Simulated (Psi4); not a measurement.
Someone meant to run HF/def2-SVP run with Psi4 on Cl$_{2}$Hg, triplet, at a GFN2-xTB geometry (such geometries of metal compounds can be far from the true shape) (a higher spin typed on purpose: for a closed-shell molecule this is an excited state) (core potentials on Hg).

Psi4 was given this input:
```
memory 2 GB

molecule {
0 3
Hg   -0.52262276    0.06185863   -0.51025056
Cl    2.16280555    0.08435262    0.27273084
Cl    0.29659568   -0.37545207    2.12844827
}

set {
  basis def2-svp
  reference uhf
}

single_point('scf')
print_variables()
```

Output, abridged:

```
Traceback (most recent call last):
  File "psi4", line 375, in <module>
  File "<string>", line 24, in <module>

NameError: name 'single_point' is not defined

Printing out the relevant lines from the Psithon --> Python processed input file:
    Cl    0.29659568   -0.37545207    2.12844827
    """)
    core.IO.set_default_namespace("")
    core.set_global_option("BASIS", "def2-svp")
    core.set_global_option("REFERENCE", "uhf")
--> single_point('scf')
    print_variables()

!-------------------------------------!
!                                     !
!  name 'single_point' is not defined !
!                                     !
!-------------------------------------!
```

**Question.** Diagnose this run.

**Answer.** The driver's name is misspelt. The program stops before any SCF cycle: `NameError: name 'single_point' is not defined`. Mend: energy(...).
```diff
-single_point('scf')
+energy('scf')
 print_variables()
```
The mended run converges to -1071.19440 Eh.
